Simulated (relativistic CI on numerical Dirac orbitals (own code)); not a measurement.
**Lv LXII: computed level list**

Calculated at this level of theory: Dirac-Coulomb-Breit CI, orbitals from a KLI potential per configuration, model QED (radiative potential, 1s self-energy scaled to tabulated hydrogen-like ionisation energies up to Z = 110 and extrapolated), unscaled Slater integrals (own radial code, finite nucleus).

Configuration list (outside the closed core [Ar] 3d10): 4s²4p⁶4d¹⁰4f⁹, 4s²4p⁶4d⁹4f¹⁰, 4s²4p⁶4d⁸4f¹¹, 4s²4p⁶4d¹⁰4f⁸5s, 4s²4p⁵4d¹⁰4f¹⁰, 4s²4p⁶4d¹⁰4f⁷5s², 4s²4p⁶4d¹⁰4f⁸5p, 4s²4p⁶4d⁹4f⁸5s², 4s4p⁶4d¹⁰4f¹⁰, 4p⁶4d¹⁰4f¹¹, 4s4p⁵4d¹⁰4f¹¹, 4p⁶4d¹⁰4f⁹5s². Levels of other configurations are missing.

```csv
No.,Configuration,Term,J,E (cm⁻¹),%,Landé g,jj configuration (%)
41,4s²4p⁶4d¹⁰4f⁹,²I°,11/2,642291,30,1.050,4f5/2^5 4f7/2^4 (95)
42,4s²4p⁶4d¹⁰4f⁹,²I°,13/2,653675,46,1.056,4f5/2^5 4f7/2^4 (98)
43,4s²4p⁶4d¹⁰4f⁹,²P°,3/2,662870,25,1.185,4f5/2^5 4f7/2^4 (92)
44,4s²4p⁶4d¹⁰4f⁹,²P°,1/2,680944,57,0.405,4f5/2^5 4f7/2^4 (95)
45,4s²4p⁶4d¹⁰4f⁹,²G°,7/2,696465,47,0.994,4f5/2^5 4f7/2^4 (94)
46,4s²4p⁶4d¹⁰4f⁹,²H°,9/2,701224,44,1.001,4f5/2^5 4f7/2^4 (95)
47,4s²4p⁶4d¹⁰4f⁹,⁶H°,11/2,756902,55,1.162,4f5/2^4 4f7/2^5 (97)
48,4s²4p⁶4d¹⁰4f⁹,⁶F°,9/2,777465,37,1.230,4f5/2^4 4f7/2^5 (97)
49,4s²4p⁶4d¹⁰4f⁹,⁴M°,15/2,778110,25,1.067,4f5/2^4 4f7/2^5 (98)
50,4s²4p⁶4d¹⁰4f⁹,⁶H°,13/2,786602,36,1.102,4f5/2^4 4f7/2^5 (96)
51,4s²4p⁶4d¹⁰4f⁹,⁶F°,7/2,788700,33,1.092,4f5/2^4 4f7/2^5 (97)
52,4s²4p⁶4d¹⁰4f⁹,⁴F°,5/2,795449,31,1.006,4f5/2^4 4f7/2^5 (97)
53,4s²4p⁶4d¹⁰4f⁹,⁴K°,17/2,801894,43,1.061,4f5/2^4 4f7/2^5 (100)
54,4s²4p⁶4d¹⁰4f⁹,⁶F°,3/2,802449,48,1.113,4f5/2^4 4f7/2^5 (97)
55,4s²4p⁶4d¹⁰4f⁹,⁴M°,19/2,805089,70,1.052,4f5/2^4 4f7/2^5 (99)
56,4s²4p⁶4d¹⁰4f⁹,²F°,5/2,810083,53,0.851,4f5/2^5 4f7/2^4 (89)
57,4s²4p⁶4d¹⁰4f⁹,⁴P°,1/2,826915,71,1.782,4f5/2^4 4f7/2^5 (98)
58,4s²4p⁶4d¹⁰4f⁹,²O°,21/2,829795,43,1.037,4f5/2^4 4f7/2^5 (99)
59,4s²4p⁶4d¹⁰4f⁹,⁴K°,15/2,830447,46,1.057,4f5/2^4 4f7/2^5 (99)
60,4s²4p⁶4d¹⁰4f⁹,⁴L°,19/2,835046,36,1.049,4f5/2^4 4f7/2^5 (100)
61,4s²4p⁶4d¹⁰4f⁹,⁶F°,11/2,835847,26,1.155,4f5/2^4 4f7/2^5 (95)
62,4s²4p⁶4d¹⁰4f⁹,⁴D°,7/2,835937,30,1.369,4f5/2^4 4f7/2^5 (96)
63,4s²4p⁶4d¹⁰4f⁹,⁶P°,5/2,837101,23,1.127,4f5/2^4 4f7/2^5 (95)
64,4s²4p⁶4d¹⁰4f⁹,⁴I°,9/2,838541,29,1.024,4f5/2^4 4f7/2^5 (97)
65,4s²4p⁶4d¹⁰4f⁹,⁴H°,13/2,842625,27,1.033,4f5/2^4 4f7/2^5 (98)
66,4s²4p⁶4d¹⁰4f⁹,²L°,17/2,855459,43,1.021,4f5/2^4 4f7/2^5 (98)
67,4s²4p⁶4d¹⁰4f⁹,⁴G°,11/2,857391,25,1.037,4f5/2^4 4f7/2^5 (97)
68,4s²4p⁶4d¹⁰4f⁹,⁶P°,3/2,860483,42,1.527,4f5/2^4 4f7/2^5 (99)
69,4s²4p⁶4d¹⁰4f⁹,⁴H°,7/2,864778,34,0.956,4f5/2^4 4f7/2^5 (97)
70,4s²4p⁶4d¹⁰4f⁹,⁴F°,9/2,868190,32,1.063,4f5/2^4 4f7/2^5 (97)
71,4s²4p⁶4d¹⁰4f⁹,⁴G°,5/2,869475,34,0.919,4f5/2^4 4f7/2^5 (95)
72,4s²4p⁶4d¹⁰4f⁹,²O°,23/2,869520,100,1.032,4f5/2^4 4f7/2^5 (100)
73,4s²4p⁶4d¹⁰4f⁹,⁴I°,11/2,869701,30,1.006,4f5/2^4 4f7/2^5 (97)
74,4s²4p⁶4d¹⁰4f⁹,²L°,15/2,873482,32,1.029,4f5/2^4 4f7/2^5 (98)
75,4s²4p⁶4d¹⁰4f⁹,⁴I°,13/2,900555,33,1.056,4f5/2^4 4f7/2^5 (97)
76,4s²4p⁶4d¹⁰4f⁹,²F°,7/2,901603,31,1.048,4f5/2^4 4f7/2^5 (96)
77,4s²4p⁶4d¹⁰4f⁹,⁴I°,11/2,903304,28,1.010,4f5/2^4 4f7/2^5 (98)
78,4s²4p⁶4d¹⁰4f⁹,⁴F°,5/2,904202,25,1.051,4f5/2^4 4f7/2^5 (98)
79,4s²4p⁶4d¹⁰4f⁹,⁴I°,9/2,904226,25,0.981,4f5/2^4 4f7/2^5 (97)
80,4s²4p⁶4d¹⁰4f⁹,⁴H°,13/2,906628,51,1.095,4f5/2^4 4f7/2^5 (97)
81,4s²4p⁶4d¹⁰4f⁹,²L°,17/2,908346,58,1.063,4f5/2^4 4f7/2^5 (97)
82,4s²4p⁶4d¹⁰4f⁹,²K°,15/2,912439,34,1.049,4f5/2^4 4f7/2^5 (97)
83,4s²4p⁶4d¹⁰4f⁹,²G°,7/2,912907,44,0.938,4f5/2^4 4f7/2^5 (96)
84,4s²4p⁶4d¹⁰4f⁹,²P°,3/2,913452,35,1.002,4f5/2^4 4f7/2^5 (98)
85,4s²4p⁶4d¹⁰4f⁹,²I°,11/2,918946,40,1.000,4f5/2^4 4f7/2^5 (96)
```

Energies count from the lowest computed level; ° marks odd parity. Filled j subshells are mostly left out of the jj labels.

The mean weight of the leading LS term, summed over parents, in these 45 levels is 40 %, and that of the leading jj configuration (from the same eigenvectors) 97 %, so jj coupling describes them better and the LS labels are nominal.

At this charge energies of transitions that change n are usually good to better than 1 %, and those within a shell (Δn = 0) to a few per cent.

LS names give the leading component of a level, which can be under half, so a name can repeat, a term be missing and a line seem to break the LS rules.

Run time: the calculation behind this needed 14 s of wall time on one thread (processor not recorded).
